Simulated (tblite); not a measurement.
Species: C7H14O2S.
Numbering: `[CH3:1][CH2:2][C@@H:3]1[CH2:4][CH2:5][CH2:6][S:7](=[O:8])(=[O:9])[CH2:10]1` (hydrogens: H11, H12, H13 on C1; H14, H15 on C2; H16 on C3; H17, H18 on C4; H19, H20 on C5; H21, H22 on C6; H23, H24 on C10)

The geometry is computed with GFN2-xTB (gas phase).

Question: List the bond lengths, angles and torsions at this level.

Answer: 
```csv
bond,length (Å)
C1–C2,1.524
C2–C3,1.536
C3–C4,1.533
C4–C5,1.528
C5–C6,1.515
C6–S7,1.816
S7=O8,1.439
S7=O9,1.438
S7–C10,1.814
C3–C10,1.518
"C1–H11, C1–H12, C1–H13",1.087
C2–H14,1.092
C2–H15,1.092
C3–H16,1.095
C4–H17,1.093
C4–H18,1.092
C5–H19,1.093
C5–H20,1.092
C6–H21,1.087
C6–H22,1.086
C10–H23,1.086
C10–H24,1.087
```

Bonds in one row agree within 0.01 Å and their mean is given. A selection of angles:
```csv
angle,degrees
C1–C2–C3,113.4
C2–C3–C4,110.5
C2–C3–C10,111.7
C4–C3–C10,110.2
C3–C4–C5,113.1
C4–C5–C6,112.1
C5–C6–S7,107.1
C6–S7–O8,109.4
C6–S7–O9,108.8
C6–S7–C10,102.0
O8–S7–O9,117.5
O8–S7–C10,109.1
O9–S7–C10,108.9
C3–C10–S7,108.3
```

Dihedral angles: C1–C2–C3–C4 -171° (antiperiplanar); C2–C3–C4–C5 171° (antiperiplanar); C3–C4–C5–C6 66° (synclinal); C4–C5–C6–S7 -62° (synclinal); C5–C6–S7–O8 172° (antiperiplanar); C6–S7–C10–C3 -58° (synclinal); C2–C3–C10–S7 -174° (antiperiplanar).

The 6-membered ring C3–C4–C5–C6–S7–C10 has internal angles of 102.0° to 113.1°; it is puckered, 0.28 Å rms from its mean plane, widest ring torsion 66°. Of the pairs four or more bonds apart, H13···H23 is among the closest relative to their van der Waals radii: 2.24 Å, 93 % of the sum of Bondi's values. The C–C distances run from 1.515 Å (C5–C6, drawn single) to 1.536 Å (C2–C3, drawn single), a spread of 0.021 Å. S7 (sulfonyl sulfur) is distorted tetrahedral (angles from 102.0° to 117.5°).

Point group: C1 (no symmetry element, even within 0.4 Å). Its GFN2-xTB frequencies are all real (lowest 64 cm⁻¹). One conformer, not necessarily the lowest. 3 starts were optimised and ended at 0.00, 0.01 and 3.89 kcal/mol (GFN2-xTB); the lowest of these is shown.

Time: 0.82 s of wall time. Hardware: Arm Neoverse V1, one thread, on a shared host. These figures are those of the optimisation.
